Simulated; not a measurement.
Ligand exchange: AsH(CH3)2 + C2H8SiTe → As(CH3)2(SiH3) + C2H6Te

Species: AsH(CH3)2 (dimethylarsine), singlet; C2H8SiTe `CC[Te][SiH3]`, singlet; As(CH3)2(SiH3), singlet; C2H6Te `CC[TeH]`, singlet. The partners trade H for SiH3: As–H and Te–SiH3 bonds give way to As–SiH3 and Te–H.

Shapes, held fixed at every level: PBE0-D4/def2-TZVP. Flexible molecules stand in one conformer, not always the lowest. Programs: an electronic-structure code. The zero-point and thermal change to 298 K, harmonic and unscaled (PBE0-D4/def2-TZVP), is -3.2 kJ/mol.

| level | kind | ΔH(298 K) (kJ/mol) | less CCSD(T)/def2-TZVPP | core time (sum over the molecules) |
| --- | --- | --- | --- | --- |
| SPW92/def2-TZVPP | LDA | +23.7 | -2.6 | 24 s |
| B3LYP-D4/def2-TZVPP | global hybrid | +26.4 | +0.1 | 86 s |
| BHLYP-D4/def2-TZVPP | global hybrid | +29.6 | +3.3 | 68 s |
| PBE0-D4/def2-TZVPP | global hybrid | +27.4 | +1.1 | 55 s |
| B2PLYP/def2-TZVPP | double hybrid | +29.7 | +3.4 | 98 s |
| CCSD/def2-SVP | coupled cluster or CI | +28.9 | +2.6 | – |
| CCSD/def2-TZVPP | coupled cluster or CI | +27.0 | +0.7 | – |
| CCSD(T)/def2-TZVPP | coupled cluster or CI | +26.3 | 0.0 | 53 min |

The highest level, CCSD(T)/def2-TZVPP, gives ΔH(298 K) = +26.3 kJ/mol; the levels span +23.7 to +29.7. The column of differences is taken from that level and isn't an error. No measured value is set beside it here. For atoms past krypton def2 sets carry core potentials with scalar relativity. Relativity is left out for As. Outer-core shells of As, Te are correlated, in sets that cover them unevenly. Core time is wall time times threads, on shared x86 and Arm servers, and rough.

Timing: 32 timed runs behind this (inputs of 9 to 13 atoms) took 1.4 s to 7.5 min of wall time each (median 7 s), on 2 to 4 threads (processor not recorded). Among them: PBE0-D4/def2-TZVPP single point (4 runs), 3.2 to 6 s each; B3LYP-D4/def2-TZVPP single point (4 runs), 4.8 to 9 s each; CCSD(T)/def2-SVP single point (4 runs), 4.7 to 13 s each; CCSD(T)/def2-TZVPP single point (4 runs), 1.9 to 7.5 min each. This isn't a like-for-like benchmark. The program was a development build.
